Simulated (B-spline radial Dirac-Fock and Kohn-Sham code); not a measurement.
# The K (1s) hole of thorium ions: width and yield against charge

Method: independent-particle rates on relativistic LDA orbitals of the hole state (multipoles up to L = 3, Coulomb Auger matrix elements, transition energies from Dirac-Fock). Computed with an atomic code on a B-spline grid. Tabulated ground configurations, configuration averages; single configurations, so decays that open only by mixing (as 1s 2s² with 1s 2p² in Be-like ions) are missing and such tiny yields are far too low.

```
 ion           configuration  radiative (eV)  non-radiative (eV)  yield
  Th            [Rn] 6d2 7s2            83.2                1.98  0.977
 Th⁺            [Rn] 6d1 7s2            83.2                1.98  0.977
Th²⁺            [Rn] 5f1 6d1            83.1                1.98  0.977
Th³⁺                [Rn] 5f1            83.2                1.98  0.977
Th⁴⁺  [Xe] 4f14 5d10 6s2 6p6            83.2                1.98  0.977
Th⁵⁺  [Xe] 4f14 5d10 6s2 6p5            83.2                1.98  0.977
Th⁶⁺  [Xe] 4f14 5d10 6s2 6p4            83.1                1.98  0.977
Th⁷⁺  [Xe] 4f14 5d10 6s2 6p3            83.1                1.98  0.977
```
